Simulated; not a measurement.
Question: Valence configurations of neutral uranium (all share [Rn]). Calculated with a radial shooting solver on a logarithmic mesh with Libxc functionals: Dirac Kohn-Sham, PBEsol, spin-unpolarised, spherical densities, finite nucleus; open shells fill j = l - 1/2 first; Fermi nuclear charge, rms radius 5.8571 fm. Order these by energy: 5f3 7s2 7p1; 5f3 6d2 7s1; 5f2 6d1 7s2 7p1; 5f1 6d1 7s2 7p2; 5f2 6d2 7s2; 5f3 6d1 7s2; 5f4 6d1 7s1; 5f3 6d3; 5f3.5 6d0.5 7s2; 5f2 6d4.

Answer: From the lowest, in eV above it: 5f3.5 6d0.5 7s2 0.000; 5f3 6d1 7s2 0.184; 5f3 7s2 7p1 1.523; 5f3 6d2 7s1 1.925; 5f2 6d2 7s2 2.098; 5f4 6d1 7s1 2.308; 5f3 6d3 3.817; 5f2 6d1 7s2 7p1 4.148; 5f2 6d4 4.966; 5f1 6d1 7s2 7p2 12.806. NIST lists [Rn] 5f3 6d1 7s2 as the ground configuration; this level of theory puts 5f3.5 6d0.5 7s2 lower, by 0.184 eV. The energies are those of spherical spin-averaged densities, not of single terms.

Run times: 10 timed runs behind this took 0.15 to 0.28 s of wall time each (median 0.17 s), on one thread of Intel Xeon 6975P-C. The hosts were shared with other jobs, which can slow a run.
